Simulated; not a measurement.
Results of a calculation; reference values are marked as such.
Electron density at the nucleus (e/bohr^3) across the periodic table, neutral atoms in their NIST ground configurations, period by period with the f blocks last; some elements are not shown. Code: a radial shooting solver on a logarithmic mesh with Libxc functionals. Model: Dirac Kohn-Sham, PBE, spin-unpolarised, spherical densities, finite nucleus; open shells fill j = l - 1/2 first; Fermi nuclear charge, rms radius of each element as measured or else 0.836 A^(1/3) + 0.57 fm.

He 3.69
Li 14.1  Be 36  B 73.3  C 130  N 212  O 322  F 465  Ne 648
Mg 1.16e+03  Al 1.5e+03  Si 1.91e+03  P 2.39e+03  S 2.95e+03  Cl 3.59e+03  Ar 4.34e+03
K 5.19e+03  Ca 6.17e+03  Sc 7.26e+03  Ti 8.5e+03  V 9.89e+03  Cr 1.14e+04  Mn 1.32e+04  Fe 1.51e+04  Co 1.72e+04  Ni 1.96e+04  Cu 2.22e+04  Zn 2.51e+04  Ga 2.83e+04  Ge 3.17e+04  As 3.56e+04  Se 3.98e+04  Br 4.44e+04  Kr 4.94e+04
Rb 5.49e+04  Sr 6.1e+04  Zr 7.48e+04  Nb 8.25e+04  Mo 9.09e+04  Tc 1e+05  Ru 1.1e+05  Rh 1.21e+05  Pd 1.33e+05  Ag 1.46e+05  Cd 1.6e+05  In 1.75e+05  Sn 1.91e+05  Sb 2.09e+05  Te 2.28e+05  I 2.49e+05  Xe 2.72e+05
Cs 2.96e+05  Ba 3.23e+05  Lu 1.11e+06  Hf 1.21e+06  Ta 1.31e+06  W 1.42e+06  Re 1.55e+06  Os 1.68e+06  Ir 1.82e+06  Pt 1.97e+06  Au 2.14e+06  Hg 2.32e+06  Tl 2.52e+06  Pb 2.74e+06  Bi 2.97e+06  Po 3.22e+06  At 3.5e+06  Rn 3.76e+06
Fr 4.09e+06  Ra 4.43e+06  Lr 1.57e+07  Rf 1.72e+07  Db 1.88e+07  Sg 2.05e+07  Bh 2.24e+07  Hs 2.46e+07
La 3.52e+05  Ce 3.83e+05  Pr 4.17e+05  Nd 4.54e+05  Pm 4.93e+05  Sm 5.33e+05  Eu 5.79e+05  Gd 6.29e+05  Tb 6.87e+05  Dy 7.4e+05  Ho 8.05e+05  Er 8.73e+05  Tm 9.5e+05  Yb 1.03e+06
Ac 4.85e+06  Th 5.22e+06  Pa 5.72e+06  U 6.14e+06  Np 6.75e+06  Pu 7.24e+06  Am 7.88e+06  Cm 8.67e+06  Bk 9.45e+06  Cf 1.03e+07  Es 1.12e+07  Fm 1.22e+07  Md 1.33e+07  No 1.45e+07

Time and hardware: 105 timed runs behind this needed 0.03 to 3.9 s of wall time each (median 0.15 s), on one thread (processor not recorded).
